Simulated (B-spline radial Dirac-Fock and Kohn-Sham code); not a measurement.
# Ionisation of each subshell: Mt¹⁰⁷⁺

System: the Mt¹⁰⁷⁺ ion, configuration 1s2 (predicted ground configuration); nuclear rms radius 6.0196 fm (A = 277).

Input file task.json (cfg lists n, l and occupation; rrms is the nuclear radius in fm):

```json
{"items": [{
  "Z": 109,
  "q": 107,
  "cfg": [[1, 0, 2]],
  "A": 277,
  "rrms": 6.0196,
  "do": ["binding"]
}]}
```

Launch: `python xray_run.py task.json out`

Calculated with a B-spline atomic structure program, using Dirac-Fock (average of configuration) total-energy differences with a finite nucleus, the Breit interaction including its frequency dependence, and self-energy and vacuum-polarisation corrections. Correlation and solid-state effects are left out. Energies are counted from the vacuum level.

All terms are in eV, carry their sign (relaxation lowers the binding energy) and add up to the binding energy; ⟨r⟩ is the mean radius of the orbital in the initial state.

```
subshell  −ε (Koopmans)  relaxation    Gaunt  retardation      QED  binding energy  ⟨r⟩ (bohr)
      1s       197494.4       -3.39  -602.92         0.00  -489.10        196399.0       0.010
```

For the deepest level, K (1s), the Breit terms make up -0.307 % of the binding energy, QED -0.249 % and orbital relaxation -0.002 %.

Going to the tabulated ground configuration of the next ion removes an electron from K (1s), computed at 196399.0 eV. NIST lists 196392 ± 14 eV as the ionisation energy of this species (theoretical), -7.00 eV from the computed value, within the stated uncertainty.
